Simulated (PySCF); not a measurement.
Compound: W(NCMe)(CO)5, C7H3NO5W (singlet state).
Bonds: W1–N2, W1–C8, W1–C10, W1–C12, W1–C14, W1–C16, N2–C3, C3–C4, C8–O9, C10–O11, C12–O13, C14–O15, C16–O17. Hydrogens: H5, H6, H7 on C4.

Computed with PBE0-D3(BJ)/def2-SVP geometry optimisation, gas phase, def2 core potentials past Kr in PySCF 2.14.0.

Q: Give the optimised bond lengths and angles.

A: 
```tsv
bond	length (Å)
W1–N2	2.177
W1–C8	2.009
W1–C10 and 3 like bonds	2.064
N2–C3	1.156
C3–C4	1.447
C4–H5, C4–H6, C4–H7	1.100
C8–O9	1.151
C10–O11 and 3 like bonds	1.146
```

Bonds in one row agree within 0.01 Å and their mean is given. A selection of angles:
```tsv
angle	degrees
N2–W1–C8	179.9
N2–W1–C10	90.5
N2–W1–C12	90.5
C8–W1–C10	89.5
C10–W1–C12	179.0
C10–W1–C14	90.0
W1–N2–C3	179.9
N2–C3–C4	179.9
C3–C4–H5	110.1
H5–C4–H6	108.8
W1–C8–O9	179.9
W1–C10–O11	178.5
```

The C–W distances run from 2.009 Å (W1–C8) to 2.065 Å (W1–C10), a spread of 0.056 Å. W1 (tungsten bonded to 5 C and N) is octahedral (the three widest angles are 179.9°, 179.2° and 179.0°, the others run from 89.5° to 90.5°).

Point group: Cs (tolerance 0.08 Å). Stationary, but not proved a minimum.

Time: 8.7 min wall, 18 min CPU; peak memory 1.4 GiB. Hardware: Intel Xeon at 2.50 GHz, 2 threads, no GPU, on a shared host. These figures are those of the optimisation.
